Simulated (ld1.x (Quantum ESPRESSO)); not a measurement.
## Building the PAW potential for P (Z = 15) (PBEsol, scalar-relativistic).

ld1.x (Quantum ESPRESSO) 7.5 input, shortened:

```
&input
   title='P', zed=15., rel=1, dft='PBESOL', iswitch=3,
   config='[Ne] 3s2 3p1'
 /
 &inputp
   pseudotype=3, lpaw=.true., tm=.true., lloc=-1, rcloc=1.05,
   nlcc=.true., new_core_ps=.true., rcore=1.00,
   which_augfun='BESSEL', rmatch_augfun=1.00
 /
4
3S  1  0   2.00   0.00  1.25  1.35  0.0
3S  1  0   0.00  -2.10  1.25  1.35  0.0
3P  2  1   1.00   0.00  1.30  1.35  0.0
3P  2  1   0.00  -0.10  1.30  1.35  0.0
 &test
   configts(1)='3s2 3p1'
 /
```

All-electron outer shells of the reference configuration (PBEsol, scalar-relativistic, ld1.x):

```csv
shell,level (eV),outermost node (bohr),outermost maximum (bohr)
3s,-33.90,0.65,1.52
3p,-24.24,0.63,1.68
```

Results:

* Cutoffs needed: 21 Ry and 40 Ry (the cutoffs (Ry, on a coarse ladder) from which the occupation-weighted sum of valence levels, in a spherical-Bessel basis at the reference potential, stays within 10 and 1 mRy of its value at 400 Ry)
* Ghost test: ghost state, extra bound levels that the all-electron valence spectrum of the same l lacks: s at -98.8 eV; a true bound ghost makes a file unfit for plane-wave use (spherical-Bessel basis up to 400 Ry, 20 bohr box)
* Configuration tests: test run stopped at test 7 of 7 (negative rho)
* Lowest eigenvalue of the overlap operator: 0.57 (s channel)

Generation and tests took about 2.1 s on one core of a shared server CPU.
